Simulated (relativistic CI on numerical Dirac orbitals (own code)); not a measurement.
# Electric-dipole transitions in Ra XXXI

These numbers are calculated, not measured: Dirac-Coulomb-Breit CI, KLI orbitals optimised for each configuration, model QED (radiative potential, 1s self-energy scaled to tabulated hydrogen-like ionisation energies), unscaled Slater integrals (own radial code, finite nucleus).

Configuration list (outside the closed core [Ar] 3d10): 4s2 4p6 4d10 4f12, 4s2 4p6 4d10 4f11 5s, 4s2 4p6 4d9 4f13, 4s2 4p6 4d10 4f10 5s2, 4s2 4p6 4d10 4f11 5p, 4s2 4p6 4d10 4f10 5s 5p, 4s2 4p6 4d8 4f14, 4s2 4p5 4d10 4f13, 4s2 4p6 4d9 4f12 5s, 4s2 4p6 4d10 4f11 5f, 4s2 4p6 4d10 4f11 6s, 4s 4p6 4d10 4f13, 4s2 4p4 4d10 4f14, 4s2 4p6 4d10 4f11 6p, 4s2 4p5 4d9 4f14, 4p6 4d10 4f14. Levels of other configurations are missing.

| λ vac (nm) | Lower | Upper | A (s⁻¹) | E lower (eV) | E upper (eV) |
| --- | --- | --- | --- | --- | --- |
| 10.124 | 4s2 4p6 4d10 4f11 5s 5I°_8 [14] | 4s2 4p6 4d10 4f11 5p 3I_7 [180] | 5.77e+10 | 135.047 | 257.518 |
| 10.132 | 4s2 4p6 4d10 4f11 5s 3H°_6 [18] | 4s2 4p6 4d10 4f11 5p 3H_6 [190] | 1.17e+11 | 140.985 | 263.350 |
| 10.137 | 4s2 4p6 4d10 4f11 5s 5I°_8 [14] | 4s2 4p6 4d10 4f11 5p 5I_8 [179] | 1.67e+11 | 135.047 | 257.360 |
| 10.190 | 4s2 4p6 4d10 4f11 5s 5I°_7 [22] | 4s2 4p6 4d10 4f11 5p 5I_7 [195] | 1.62e+11 | 143.500 | 265.175 |
| 10.196 | 4s2 4p6 4d10 4f11 5s 3H°_6 [18] | 4s2 4p6 4d10 4f11 5p 3I_7 [187] | 2.49e+11 | 140.985 | 262.580 |
| 10.218 | 4s2 4p6 4d10 4f11 5s 3H°_5 [19] | 4s2 4p6 4d10 4f11 5p 3H_6 [190] | 8.14e+10 | 142.009 | 263.350 |
| 10.229 | 4s2 4p6 4d10 4f11 5s 3P°_2 [20] | 4s2 4p6 4d10 4f11 5p 3D_3 [191] | 2.40e+11 | 142.702 | 263.915 |
| 10.231 | 4s2 4p6 4d10 4f11 5s 3H°_5 [19] | 4s2 4p6 4d10 4f11 5p 3G_4 [189] | 2.02e+11 | 142.009 | 263.189 |
| 10.232 | 4s2 4p6 4d10 4f11 5s 3G°_4 [17] | 4s2 4p6 4d10 4f11 5p 1F_3 [185] | 2.35e+11 | 140.894 | 262.069 |
| 10.246 | 4s2 4p6 4d10 4f11 5s 5I°_6 [23] | 4s2 4p6 4d10 4f11 5p 3H_5 [196] | 2.04e+11 | 144.180 | 265.189 |
| 10.247 | 4s2 4p6 4d10 4f11 5s 5I°_6 [23] | 4s2 4p6 4d10 4f11 5p 5I_7 [195] | 9.93e+10 | 144.180 | 265.175 |
| 10.252 | 4s2 4p6 4d10 4f11 5s 5I°_8 [14] | 4s2 4p6 4d10 4f11 5p 5K_9 [178] | 2.71e+11 | 135.047 | 255.979 |
| 10.259 | 4s2 4p6 4d10 4f11 5s 3G°_5 [16] | 4s2 4p6 4d10 4f11 5p 3H_6 [183] | 2.01e+11 | 139.867 | 260.724 |
| 10.273 | 4s2 4p6 4d10 4f11 5s 5I°_6 [23] | 4s2 4p6 4d10 4f11 5p 3I_6 [194] | 1.67e+11 | 144.180 | 264.873 |
| 10.273 | 4s2 4p6 4d10 4f11 5s 3G°_4 [17] | 4s2 4p6 4d10 4f11 5p 3F_4 [184] | 1.56e+11 | 140.894 | 261.579 |
| 10.274 | 4s2 4p6 4d10 4f11 5s 5I°_7 [22] | 4s2 4p6 4d10 4f11 5p 5K_8 [192] | 2.63e+11 | 143.500 | 264.177 |
| 10.283 | 4s2 4p6 4d10 4f11 5s 3I°_7 [15] | 4s2 4p6 4d10 4f11 5p 3H_6 [181] | 2.31e+11 | 137.031 | 257.601 |
| 10.286 | 4s2 4p6 4d10 4f11 5s 3G°_5 [16] | 4s2 4p6 4d10 4f11 5p 3G_5 [182] | 1.25e+11 | 139.867 | 260.406 |
| 10.290 | 4s2 4p6 4d10 4f11 5s 3I°_7 [15] | 4s2 4p6 4d10 4f11 5p 3I_7 [180] | 1.72e+11 | 137.031 | 257.518 |
| 10.304 | 4s2 4p6 4d10 4f11 5s 3I°_7 [15] | 4s2 4p6 4d10 4f11 5p 5I_8 [179] | 9.86e+10 | 137.031 | 257.360 |
| 10.306 | 4s2 4p6 4d10 4f11 5s 3H°_5 [19] | 4s2 4p6 4d10 4f11 5p 3G_5 [186] | 1.39e+11 | 142.009 | 262.316 |
| 10.324 | 4s2 4p6 4d10 4f11 5s 3D°_3 [24] | 4s2 4p6 4d10 4f11 5p 3F_4 [197] | 2.13e+11 | 146.582 | 266.680 |
| 10.374 | 4s2 4p6 4d10 4f11 5s 3G°_4 [17] | 4s2 4p6 4d10 4f11 5p 3G_5 [182] | 9.88e+10 | 140.894 | 260.406 |
| 19.678 | 4s2 4p6 4d10 4f11 5s 5I°_8 [14] | 4s2 4p6 4d10 4f11 5p 3K_8 [97] | 1.37e+10 | 135.047 | 198.053 |
| 20.082 | 4s2 4p6 4d10 4f11 5s 5I°_8 [14] | 4s2 4p6 4d10 4f11 5p 5H_7 [96] | 2.38e+10 | 135.047 | 196.788 |
| 20.111 | 4s2 4p6 4d10 4f11 5s 5I°_7 [22] | 4s2 4p6 4d10 4f11 5p 5H_6 [104] | 2.24e+10 | 143.500 | 205.149 |
| 20.175 | 4s2 4p6 4d10 4f11 5s 3H°_6 [18] | 4s2 4p6 4d10 4f11 5p 3G_5 [100] | 2.30e+10 | 140.985 | 202.440 |
| 20.187 | 4s2 4p6 4d10 4f11 5s 5I°_6 [23] | 4s2 4p6 4d10 4f11 5p 5K_7 [105] | 1.98e+10 | 144.180 | 205.597 |
| 20.225 | 4s2 4p6 4d10 4f11 5s 3H°_5 [19] | 4s2 4p6 4d10 4f11 5p 3H_6 [101] | 2.03e+10 | 142.009 | 203.313 |
| 20.318 | 4s2 4p6 4d10 4f11 5s 3I°_7 [15] | 4s2 4p6 4d10 4f11 5p 3K_8 [97] | 2.09e+10 | 137.031 | 198.053 |

Terms are leading LS components. Brackets give the number of a level in order of energy, since labels repeat. The list gives strong lines, with weight on those to low levels, without lines whose two gauges differ by over a factor of 2.5, among the lowest 200 of 2771 levels, so that lines to higher ones, which can be the strongest, are missing. Levels whose partners in the same complex of configurations lie outside the list can be far off, and so can their lines. Rates are taken at the computed energies, electric ones in the length gauge.

At this charge energies of transitions that change n are usually good to better than 1 %, and those within a shell (Δn = 0) to a few per cent. Terms inside the open d or f shell come out 10 to 20 % too wide with unscaled integrals.

LS names give the leading component of a level, which can be under half, so a name can repeat, a term be missing and a line seem to break the LS rules.

The run behind this took 3.1 s of wall time on one thread (processor not recorded).
